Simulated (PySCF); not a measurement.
# Deuteron quadrupole couplings in `C=CC([SiH3])([SiH3])CCF`

Species: C₅H₁₃FSi₂.
Z-matrix (Å and degrees, GFN2-xTB geometry), rows numbered from 1:
```
C 
C   1  1.3230
C   2  1.4913  1  126.75
Si  3  1.9208  2  105.60  1    91.48
Si  3  1.9203  2  112.95  1   -29.05
C   3  1.5333  2  109.31  1  -152.68
C   6  1.5220  3  113.22  2    65.53
F   7  1.3767  6  110.61  3    75.45
H   1  1.0768  2  122.03  3     2.21
H   1  1.0774  2  121.63  3  -177.70
H   2  1.0869  1  118.47  3   177.41
H   4  1.4596  3  109.45  2   -61.84
H   4  1.4641  3  109.48  2   176.04
H   4  1.4669  3  108.66  2    57.52
H   5  1.4605  3  110.31  2   -42.67
H   5  1.4610  3  108.26  2  -165.46
H   5  1.4677  3  109.28  2    76.88
H   6  1.0945  3  110.19  2   -54.72
H   6  1.0922  3  110.27  2  -173.41
H   7  1.0946  6  111.58  3   -43.04
H   7  1.0956  6  111.58  3  -166.64
```

Level: PBE0/pcSseg-1 (PySCF, non-relativistic); Q(2H) = 0.00286 b; rigid geometry, the same for H and D, with no vibrational averaging.

Task: Rank these positions by the coupling χzz of a deuteron there, largest first.
A. H21 (methylene hydrogen)
B. H10 (vinylic hydrogen)
C. H17 (Si–H hydrogen)
D. H19 (methylene hydrogen)
E. H11 (vinylic hydrogen)
F. H12 (Si–H hydrogen)

Result: B (227 kHz), E (212 kHz), D (202 kHz), A (194 kHz), F (112 kHz), C (107 kHz).

Task: Tabulate Vzz, the asymmetry η and χzz = 234.96 MHz × Q × Vzz for every hydrogen position.

Result: 
```csv
atom,bonded to,bond length (Å),Vzz (au),η,χzz (kHz)
H9,C1,1.077,0.3358,0.07,226
H10,C1,1.077,0.3373,0.06,227
H11,C2,1.087,0.3151,0.07,212
H12,Si4,1.460,0.1660,0.02,112
H13,Si4,1.464,0.1627,0.02,109
H14,Si4,1.467,0.1610,0.02,108
H15,Si5,1.461,0.1661,0.03,112
H16,Si5,1.461,0.1659,0.04,111
H17,Si5,1.468,0.1598,0.01,107
H18,C6,1.094,0.2975,0.04,200
H19,C6,1.092,0.3002,0.03,202
H20,C7,1.095,0.2853,0.07,192
H21,C7,1.096,0.2881,0.08,194
```

Task: Average by the element that carries the hydrogen.

Result: on C: 207 kHz over 7 positions, mean bond length 1.088 Å; on Si: 110 kHz over 6 positions, mean bond length 1.463 Å.

Task: How does χzz go with the bond length over the 7 C–H bonds?

Result: A straight-line fit has a slope of -17.3 kHz for each 0.01 Å, with a correlation coefficient of -0.98, over lengths from 1.077 to 1.096 Å. The longer bonds have the smaller couplings here.

Task: A static deuteron (I = 1) shows a doublet split by (3/2)χ, (3/4)χ(1 + η) and (3/4)χ(1 − η) with the field along z, y and x of the gradient. What are these for H14?

Result: With |χ| = 108.2 kHz and η = 0.024: 162, 83 and 79 kHz, to first order and without motion.

One conformer (not necessarily the lowest) at the GFN2-xTB geometry, without solvent, vibrations or thermal averaging. GFN2-xTB bond lengths can be off by several hundredths of an ångström, more for odd bonds, and the gradients follow them. These gradients aren't converged with respect to the basis.

The run behind these numbers computed NMR shieldings as well. The run took 87 s wall (with the writing of density and orbital grids) on an Arm Neoverse N1 with one thread, on a shared host, and the process peaked at 0.89 GiB of memory.
